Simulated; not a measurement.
Steps of a relaxation of `FC[CH](Cl)[GeH3]` with RKS PBE-D4/def2-SVP.

```sh
$ dft run in.yaml --threads 2 --pin off --events-out ev --progress --plain --max-ram 22528MiB --backend cpu
```

```yaml
crystal:
  periodic: [false, false, false]
  atoms:
    - {symbol: F, position_ang: [1.126500, -1.844000, 1.542500]}
    - {symbol: C, position_ang: [0.899100, -0.587100, 0.891800]}
    - {symbol: C, position_ang: [-0.393400, -0.619100, 0.026100]}
    - {symbol: Cl, position_ang: [-0.142900, -1.853100, -1.232700]}
    - {symbol: Ge, position_ang: [-0.654300, 1.105200, -0.819600]}
    - {symbol: H, position_ang: [1.790500, -0.359300, 0.257100]}
    - {symbol: H, position_ang: [0.843000, 0.213600, 1.666700]}
    - {symbol: H, position_ang: [-1.197100, -0.841600, 0.674100]}
    - {symbol: H, position_ang: [-0.802300, 2.214900, 0.336300]}
    - {symbol: H, position_ang: [0.554400, 1.457400, -1.686200]}
    - {symbol: H, position_ang: [-1.958100, 1.056100, -1.635500]}
basis:
  gaussian: {orbitals: def2-SVP}
hamiltonian: {xc: pbe, dispersion: d4}
relax: {f_tol: 0.03, max_steps: 200}
```

Positions (Å) and forces (eV/Å) along the path, 5 of 5 steps:

```xyz
11
step=1 energy=-73895.0337 eV
F     1.127   -1.844    1.542   -0.355    1.371   -0.684
C     0.899   -0.587    0.892   -0.044   -0.850    0.199
C    -0.393   -0.619    0.026    3.065    0.219    0.262
Cl   -0.143   -1.853   -1.233   -0.364   -0.444   -0.380
Ge   -0.654    1.105   -0.820   -0.521    1.248    0.470
H     1.790   -0.359    0.257   -0.170   -0.188    0.027
H     0.843    0.214    1.667   -0.188   -0.172    0.062
H    -1.197   -0.842    0.674   -1.653   -0.719    0.894
H    -0.802    2.215    0.336    0.059   -0.494   -0.538
H     0.554    1.457   -1.686    0.231    0.013   -0.198
H    -1.958    1.056   -1.635   -0.061    0.014   -0.114
11
step=2 energy=-73895.2303 eV
F     1.115   -1.826    1.547   -0.068    0.623   -0.296
C     0.931   -0.586    0.906   -0.196   -0.808   -0.008
C    -0.333   -0.618    0.037    0.773    0.273    0.384
Cl   -0.215   -1.853   -1.262    0.025   -0.167   -0.081
Ge   -0.671    1.131   -0.810   -0.101    0.344   -0.038
H     1.832   -0.377    0.286   -0.045   -0.002    0.037
H     0.834    0.196    1.696   -0.056    0.007   -0.107
H    -1.182   -0.874    0.678   -0.404   -0.228    0.189
H    -0.826    2.212    0.300    0.011   -0.017   -0.036
H     0.542    1.467   -1.703    0.058    0.033   -0.054
H    -1.963    1.072   -1.655    0.004   -0.059    0.010
11
step=3 energy=-73895.2593 eV
F     1.101   -1.816    1.557   -0.011    0.078   -0.059
C     0.930   -0.605    0.901   -0.044   -0.162    0.145
C    -0.321   -0.612    0.050   -0.030    0.037    0.146
Cl   -0.197   -1.857   -1.250   -0.015   -0.078   -0.152
Ge   -0.669    1.158   -0.803    0.016   -0.072   -0.097
H     1.832   -0.409    0.280    0.003    0.042   -0.010
H     0.828    0.195    1.670    0.053    0.062   -0.005
H    -1.190   -0.904    0.679    0.057    0.064   -0.062
H    -0.826    2.243    0.293   -0.018    0.044    0.049
H     0.539    1.502   -1.711   -0.027   -0.011    0.023
H    -1.962    1.047   -1.644    0.014   -0.003    0.023
11
step=4 energy=-73895.2622 eV
F     1.098   -1.816    1.564   -0.007   -0.012    0.004
C     0.931   -0.609    0.908    0.002   -0.051    0.014
C    -0.316   -0.610    0.051   -0.066    0.058    0.056
Cl   -0.202   -1.846   -1.267    0.010   -0.034   -0.031
Ge   -0.668    1.156   -0.805    0.016   -0.031   -0.006
H     1.833   -0.416    0.285    0.012    0.023   -0.011
H     0.839    0.199    1.670    0.008    0.024   -0.006
H    -1.191   -0.894    0.673    0.036    0.008   -0.035
H    -0.833    2.242    0.293   -0.002    0.014    0.005
H     0.538    1.500   -1.713   -0.013    0.005    0.005
H    -1.963    1.036   -1.639    0.004   -0.003    0.004
11
step=5 energy=-73895.2624 eV
F     1.080   -1.813    1.578    0.013   -0.003    0.006
C     0.933   -0.613    0.908   -0.006   -0.012    0.001
C    -0.314   -0.607    0.052    0.020   -0.008   -0.015
Cl   -0.195   -1.843   -1.273   -0.009    0.009    0.008
Ge   -0.669    1.158   -0.801   -0.012    0.004   -0.020
H     1.837   -0.436    0.283   -0.005    0.004    0.001
H     0.852    0.209    1.658    0.005    0.004    0.017
H    -1.188   -0.898    0.669   -0.008    0.006    0.000
H    -0.841    2.248    0.293    0.002   -0.005    0.006
H     0.533    1.510   -1.711    0.002    0.000    0.001
H    -1.963    1.029   -1.634   -0.002    0.002   -0.003
```

Run time 14 s (2 threads of an AMD EPYC 7R13 on a shared host); peak host memory 0.23 GiB.
